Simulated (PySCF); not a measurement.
The aim was a calculation of CN, charge +1, singlet, at a GFN2-xTB geometry (a state made from the parent by changing its charge) with MP2/def2-SVP (PySCF).

Input for PySCF:
```python
from pyscf import gto, scf, mp

mol = gto.Mole()
mol.atom = '''
C    -0.00000000   -0.00000000
N     0.00000000    0.00000000    0.50860505
'''
mol.basis = 'def2-svp'
mol.charge = 1
mol.spin = 0
mol.verbose = 5
mol.build()

mf = scf.RHF(mol)
mf.kernel()

pt = mp.MP2(mf)
pt.kernel()
print('E(MP2) = %.10f' % pt.e_tot)
```

Output, abridged:

```
Traceback (most recent call last):
  File "input.py", line 12, in <module>
  File "site-packages/pyscf/gto/mole.py", line 2558, in build
  File "site-packages/pyscf/gto/mole.py", line 392, in format_atom
  File "site-packages/pyscf/gto/mole.py", line 4028, in from_zmatrix
ValueError: Zmatrix format error at L1 N     0.00000000    0.00000000    0.50860505
```

Problem. Diagnose this run.

Solution. The z coordinate of atom 1 was lost. The program stops before any SCF cycle: `ValueError: Zmatrix format error at L1 N     0.00000000    0.00000000    0.50860505`. Mend: give three coordinates.
```diff
 mol.atom = '''
-C    -0.00000000   -0.00000000
-N     0.00000000    0.00000000    0.50860505
+    C    -0.000000   -0.000000   -0.593373
+    N     0.000000    0.000000    0.508605
 '''
```
The mended run converges to -91.84647 Eh.
